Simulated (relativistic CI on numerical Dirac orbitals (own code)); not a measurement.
Electric-dipole transitions in Md IV

Computed by Dirac-Coulomb-Breit CI, orbitals from a KLI potential per configuration, a model potential for QED, valence Slater integrals scaled by 0.85, P86 correlation estimate, and configurations built on the next ion tied to the tabulated ionisation energy (semi-empirical) (own radial code, finite nucleus).

Configurations in the expansion (outside the closed core [Xe] 4f14 5d10 6s2): 5f12 6p6, 5f11 6p6 6d, 5f11 6p6 7s, 5f11 6p6 7p, 5f11 6p6 7d, 5f11 6p6 8s, 5f11 6p6 6f, 5f11 6p6 7f, 5f12 6p5 6d, 5f11 6p6 5g, 5f14 6p4, 5f13 6p5, 5f10 6p6 6d 7s, 5f12 6p5 6f, 5f10 6p6 7s2, 5f11 6p6 8p, 5f12 6p5 7s, 5f11 6p6 8d, 5f11 6p6 8f, 5f10 6p6 7s 7p, 5f13 6p4 6d, 5f12 6p5 8s, 5f12 6p5 7d. Levels of other configurations are missing.

```
λ vac (nm)                   Lower                    Upper   A (s⁻¹)  E lower (cm⁻¹)  E upper (cm⁻¹)
    78.236       5f12 6p6 3H_6 [1]  5f11 6p6 6d 3G°_5 [296]  1.45e+07             0.0        127818.6
    80.578       5f12 6p6 3H_6 [1]  5f11 6p6 6d 3I°_7 [268]  8.27e+06             0.0        124103.6
    93.251       5f12 6p6 3F_4 [2]  5f11 6p6 6d 3G°_5 [152]  1.12e+07          3346.9        110584.0
    98.310       5f12 6p6 1D_2 [3]  5f11 6p6 6d 3D°_3 [190]  1.19e+07         13800.8        115519.7
    112.27       5f12 6p6 3F_3 [6]  5f11 6p6 6d 5G°_4 [137]  1.06e+07         19654.5        108727.1
    113.11       5f12 6p6 3F_4 [2]   5f11 6p6 6d 3D°_3 [48]  1.11e+07          3346.9         91753.1
    174.49  5f11 6p6 6d 5G°_6 [13]   5f11 6p6 7p 5H_7 [295]  3.76e+08         70417.1        127728.5
    179.97  5f11 6p6 6d 5H°_7 [14]   5f11 6p6 7p 5H_7 [295]  2.38e+08         72163.9        127728.5
    191.04  5f11 6p6 6d 5I°_8 [17]   5f11 6p6 7p 5H_7 [295]  2.15e+08         75382.6        127728.5
    214.15  5f11 6p6 7s 5I°_8 [22]   5f11 6p6 7p 5H_7 [295]  2.52e+08         81032.1        127728.5
    218.42  5f11 6p6 7s 3I°_7 [25]   5f11 6p6 7p 5H_7 [295]  3.56e+07         81945.4        127728.5
    223.81  5f11 6p6 6d 5I°_8 [27]   5f11 6p6 7p 5H_7 [295]  7.47e+07         83046.8        127728.5
    228.05  5f11 6p6 6d 3H°_6 [28]   5f11 6p6 7p 5H_7 [295]  2.87e+06         83879.0        127728.5
    228.93  5f11 6p6 7s 3I°_7 [30]   5f11 6p6 7p 5H_7 [295]  9.74e+07         84047.7        127728.5
    285.81  5f11 6p6 6d 3K°_8 [54]   5f11 6p6 7p 5H_7 [295]  1.58e+06         92740.0        127728.5
```

Terms are leading LS components. Brackets give the number of a level in order of energy, since labels repeat. The list gives strong lines, with weight on those to low levels, without configurations that were not tied to measured data, without lines whose two gauges differ by over a factor of 2.5, among the lowest 300 of 9837 levels, so that lines to higher ones, which can be the strongest, are missing, and without lines across small gaps between configurations, and without 181 lines that miss the measured interval by over 3.5 %, start from a term whose rates miss tabulated ones by over 60 %, have gauges far apart or, lacking measured levels, span too small a gap for the errors found; lines with a level outside our table were not tested and can miss by more. Levels whose partners in the same complex of configurations lie outside the list can be far off, and so can their lines. Rates are taken at the computed energies, electric ones in the length gauge.

Configurations that consist of the next ion and one excited electron were tied to the tabulated ionisation energy; Rydberg ones are usually within 1,000 to 3,000 cm⁻¹ and the lowest ones within about 6,000 (9,000 in d shells), while levels on excited terms of the next ion carry the error of that term, and the other configurations can be misplaced by 10,000 cm⁻¹ or more. Rates follow the energies as ν³ (E1, M1) or ν⁵ (E2), so rates, branching and lifetimes can be off by large factors. The fine structure of a lone outer electron comes out too small, for d and f at times inverted, and misplaced configurations move strength between like terms.

LS names give the leading component of a level, which can be under half, so a name can repeat, a term be missing and a line seem to break the LS rules.

Run time: the calculation behind this needed 19 s of wall time on one thread (processor not recorded).
